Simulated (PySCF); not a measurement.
How methods differ on the ionisation energy of At

At [Xe] 4f14 5d10 6s2 6p5 (2P) → At⁺ [Xe] 4f14 5d10 6s2 6p4 (3P), as a difference of total energies. All numbers are calculated (PySCF 2.14, scalar relativity through the core potential, in def2-QZVPPD with the def2 core potential (60 electrons) (8s7p5d4f1g, 91 functions)). Correlated levels: valence: 5s2 5p6 5d10 frozen; valence and next inner shell: nothing frozen outside the core potential. The calculations carry no spin-orbit coupling.

```csv
method,ionisation energy (eV),difference from reference (eV)
UHF,8.972,-0.346
LDA,10.259,+0.941
PBE,9.947,+0.629
PBE0,9.958,+0.640
r2SCAN,9.923,+0.605
CAM-B3LYP,10.083,+0.765
B97-3,9.897,+0.579
HSE06,9.988,+0.670
B3LYP,10.081,+0.763
MP2 (valence),9.772,+0.454
SCS-MP2 (valence),9.791,+0.473
MP2 (valence and next inner shell),9.942,+0.624
SCS-MP2 (valence and next inner shell),9.902,+0.584
```

Reference: 9.318 eV (measured; NIST Atomic Spectra Database, ionization energies).

Spin-orbit coupling is strong in these open shells (close to jj coupling). The scalar numbers leave it out and a first-order estimate fails, so it can dominate the gap to the real levels.

Errors of the correlated levels include the incompleteness of this basis and the frozen core.
